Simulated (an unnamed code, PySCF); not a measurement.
In(Cl)2(OH)(SH2) (Cl₂H₃InOS), SMILES S.[OH][In]([Cl])[Cl] (of its parts, which are bonded in the computed structure), neutral, multiplicity 1.

Geometry: B3LYP-D3(BJ)/def2-SVP. The structure was generated by enumeration; whether it is a known compound was not checked. The def2 effective core potentials stand for the cores of In; spin–orbit coupling is left out. The values are those of a single conformer.

Vertical ionisation energy (IE) and electron affinity (EA) in eV. Rows of orbital energies are one-electron estimates. Where ΔSCF, EOM or ADC give a negative EA the extra electron is unbound and the value depends on the basis.

```csv
level,IE,EA
"−ε(HOMO), −ε(LUMO), ωB97X/def2-TZVP (PySCF)",11.20,0.14
"−ε(HOMO), −ε(LUMO), PBE/def2-TZVP (PySCF)",7.02,2.99
"ΔSCF, PBE/def2-SVPD (unnamed code), final states of multiplicity 2 and 2",9.95,0.92
```

Q: What vertical singlet–triplet gap does ΔSCF give with PBE/def2-SVPD (unnamed code)? (The exact figures need the calculation; the answer reports its results.)

A: 4.17 eV (triplet above singlet where positive).
